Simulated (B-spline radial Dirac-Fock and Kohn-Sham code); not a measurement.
Scattering functions of No⁺

System: nobelium as No⁺ in the configuration [Rn] 5f14 7s1.

Input of the calculation (task.json; shells as n, l, electrons):

```json
{"items": [{
  "Z": 102,
  "q": 1,
  "cfg": [[1, 0, 2], [2, 0, 2], [2, 1, 6], [3, 0, 2], [3, 1, 6], [3, 2, 10], [4, 0, 2], [4, 1, 6], [4, 2, 10], [4, 3, 14], [5, 0, 2], [5, 1, 6], [5, 2, 10], [5, 3, 14], [6, 0, 2], [6, 1, 6], [7, 0, 1]],
  "A": 259,
  "rrms": 5.8989,
  "do": ["scatter"],
  "s": [0.0, 0.05, 0.1, 0.15, 0.2, 0.25, 0.3, 0.35, 0.4, 0.45, 0.5, 0.6, 0.7, 0.8, 0.9, 1.0, 1.1, 1.2, 1.4, 1.6, 1.8, 2.0, 2.5, 3.0, 3.5, 4.0, 5.0, 6.0],
  "pz": [0, 0.1, 0.14, 0.19, 0.26, 0.36, 0.5, 0.69, 0.96, 1.3, 1.8, 2.5, 3.5, 4.8, 6.6, 9.2, 13.0, 17.0, 24.0, 33.0, 46.0],
  "hv_scatter": [1000, 2000, 8047.8, 17479.3, 30000, 100000, 200000, 500000]
}]}
```

Command: `python xray_run.py task.json out`

Model: Dirac-Fock orbitals of the configuration average with a finite nucleus. Program: a radial B-spline solver. f₀ is the Fourier transform of the spherical electron density, S the Waller-Hartree incoherent function, and s = sin θ/λ. The electron scattering factor follows from the Mott-Bethe formula f_e = 0.023934 Å⁻¹·(Z − f₀)/s².

```
s (Å⁻¹)       f₀       S  f_e (Å)
      0  101.000   0.000        –
   0.05   99.833   1.432   20.742
    0.1   96.762   4.555   12.537
   0.15   92.573   8.017   10.027
    0.2   87.839  11.322    8.473
   0.25   82.913  14.305    7.309
    0.3   78.056  17.037    6.367
   0.35   73.450  19.634    5.578
    0.4   69.196  22.137    4.907
   0.45   65.326  24.536    4.335
    0.5   61.828  26.826    3.846
    0.6   55.816  31.117    3.070
    0.7   50.863  35.087    2.498
    0.8   46.713  38.747    2.068
    0.9   43.180  42.112    1.738
      1   40.125  45.231    1.481
    1.1   37.436  48.146    1.277
    1.2   35.025  50.862    1.113
    1.4   30.790  55.622    0.870
    1.6   27.105  59.470    0.700
    1.8   23.882  62.614    0.577
      2   21.134  65.319    0.484
    2.5   16.345  71.124    0.328
      3   13.743  76.050    0.235
    3.5   12.050  80.067    0.176
      4   10.561  83.182    0.137
      5    7.891  87.509    0.090
      6    6.107  90.452    0.064
```

f₀ starts at the number of electrons, 101, and has fallen to half at s ≈ 0.71 Å⁻¹. The sum of ⟨r²⟩ over the electrons is 65.73 bohr². For an ion f_e diverges as s goes to zero, because of the net charge.
